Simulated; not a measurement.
WCp(SnMe3)(CO)3 (C11H14O3SnW). Total charge 0; singlet. Geometry PBE-D4/def2-SVP, basis def2-TZVP.

```csv
run,HOMO (eV),LUMO (eV)
A,-6.39,-1.27
B,-8.35,0.74
C,-5.64,-1.97
D,-5.46,-2.10
E,-7.50,-0.28
F,-7.21,-0.33
```

In the def2 sets Sn, W take a core potential; there is no spin–orbit coupling. Single mean-field runs in def2-TZVP are fitted with def2-universal-jkfit.

Q: The runs used BHLYP, CAM-B3LYP, PBE, PBE0, r2SCAN, ωB97X-V. Estimate which is which.

A: A PBE0 (25 % exact exchange); B ωB97X-V (range-separated); C r2SCAN (0 % exact exchange); D PBE (0 % exact exchange); E CAM-B3LYP (range-separated); F BHLYP (50 % exact exchange). Exact exchange lowers occupied and raises empty levels; among semilocal functionals meta-GGAs tend to open the gap a little, and such runs are hard to tell apart. The gap grows from 3.37 eV (PBE) to 9.09 eV (ωB97X-V).

Cost: 6 timed runs behind this (inputs of 30 atoms) took 4 to 10 s of wall time each (median 6.3 s), on one NVIDIA H100 GPU, with 2 threads of AMD EPYC 7R13. The hosts and some GPUs were shared, so the times are rough. The program was a development build.
